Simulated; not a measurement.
`O=C[SiH](O)S` + HCl → `O=C[SiH](O)Cl` + H₂S  (ligand exchange at the Si–S bond)

Computed with an electronic-structure code on PBE0-D4/def2-TZVP structures; ΔE is electronic, products minus reactants. CBS: MP2 limit from def2 TZ/QZ plus the TZ coupled-cluster correction, frozen cores. This one scheme is used for every species. DFT in def2-TZVPP. One conformer a species, not always the lowest.

`O=C[SiH](O)S`:

Z-matrix (Å, degrees):
```
Si
C 1 1.922
S 1 2.125 2 109.0
O 1 1.632 2 103.1 3 123.0
H 1 1.480 2 113.0 3 -115.4
O 2 1.210 1 117.8 3 -116.3
H 2 1.113 1 122.6 3 61.3
H 3 1.345 1 94.3 2 55.3
H 4 0.965 1 112.2 2 -5.7
```

HCl:

Z-matrix (Å, degrees):
```
Cl
H 1 1.279
```

`O=C[SiH](O)Cl`:

Cartesian coordinates in Å:
```
O -0.907 -1.055 1.356
C -0.313 -0.012 1.213
Si 0.253 0.443 -0.565
O -0.394 -0.702 -1.519
Cl 2.302 0.400 -0.516
H -0.085 0.619 2.100
H -0.149 1.784 -1.032
H -0.707 -1.476 -1.037
```

H₂S:

Z-matrix (Å, degrees):
```
S
H 1 1.341
H 1 1.341 2 92.3
```

Problem. Is it downhill or uphill in electronic energy at CCSD(T)/CBS, and by how much? (Best estimate.)

Solution. Computed: Downhill: ΔE = -38.1 kJ/mol.

Problem. What do these levels give: ωB97M-V, B2PLYP, PBE, r2SCAN, PBE0, HF/def2-TZVPP, SCS-MP2/def2-TZVPP, CCSD/def2-TZVPP, CCSD(T)/def2-TZVPP, HF/def2-QZVPP, MP2/def2-QZVPP, SCS-MP2/def2-QZVPP? (Estimate.)

Solution. The calculation gave: ωB97M-V -40.1, B2PLYP -40.4, PBE -33.7, r2SCAN -37.3, PBE0 -36.1, HF/def2-TZVPP -49.5, SCS-MP2/def2-TZVPP -40.1, CCSD/def2-TZVPP -39.4, CCSD(T)/def2-TZVPP -37.4, HF/def2-QZVPP -50.0, MP2/def2-QZVPP -38.4, SCS-MP2/def2-QZVPP -40.6 kJ/mol.

Largest T1 diagnostic among the species: 0.014.

In def2-TZVPP, CCSD(T) changes the Hartree–Fock value by +12.1 kJ/mol (the triples alone add +2.0 kJ/mol) and MP2 changes it by +11.7 kJ/mol.

Wall times of runs on species here (2 to 9 atoms): B97M-V/def2-TZVPP single point (3 runs), 0.55 to 7 s each on 2 threads; PBE0-D4/def2-TZVP vibrational analysis (3 runs), 1.5 s to 1.8 min each on 2 threads; PBE0-D4/def2-TZVP relaxation (4 runs), 0.6 to 34 s each on 2 to 4 threads; CCSD(T)/def2-TZVPP single point (4 runs), 0.25 to 77 s each on 2 to 4 threads. They ran on Intel Xeon Platinum 8488C or Intel Xeon Platinum 8581C (where recorded). Some hosts were shared, and the program was a development build.
